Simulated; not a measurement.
The numbers below are computed, except where a source is named.
Valence configurations of the protactinium ion Pa+ (all share [Rn]). Code: a radial shooting solver on a logarithmic mesh with Libxc functionals. Model: scalar-relativistic Kohn-Sham, LDA (Slater exchange, Perdew-Wang correlation), spin-polarised, spherical densities, point nucleus; open shells are filled with parallel spins first (spin-orbit coupling, left out, can overturn this in heavy ions). Order these by energy: 5f2 6d1 7s1; 5f3 7s1; 5f2 7s2; 5f1 6d0.5 7s1.5 7p1; 5f1 7s2 7p1; 5f2 6d2; 5f2.5 7s1.5; 7s2 7p2; 5f2 7s1 7p1; 5f1 6d1 7s2.

Answer. From the lowest, in eV above it: 5f2 7s2 0.000; 5f2.5 7s1.5 0.144; 5f2 6d1 7s1 0.505; 5f3 7s1 0.795; 5f2 6d2 1.911; 5f1 6d1 7s2 2.081; 5f2 7s1 7p1 3.565; 5f1 6d0.5 7s1.5 7p1 6.136; 5f1 7s2 7p1 6.380; 7s2 7p2 17.369. NIST lists [Rn] 5f2 7s2 as the ground configuration; this level of theory agrees among the configurations tried. The energies are those of spherical high-spin densities, not of single terms.

Timing: 10 timed runs behind this took 0.39 to 0.56 s of wall time each (median 0.51 s), on one thread (processor not recorded).
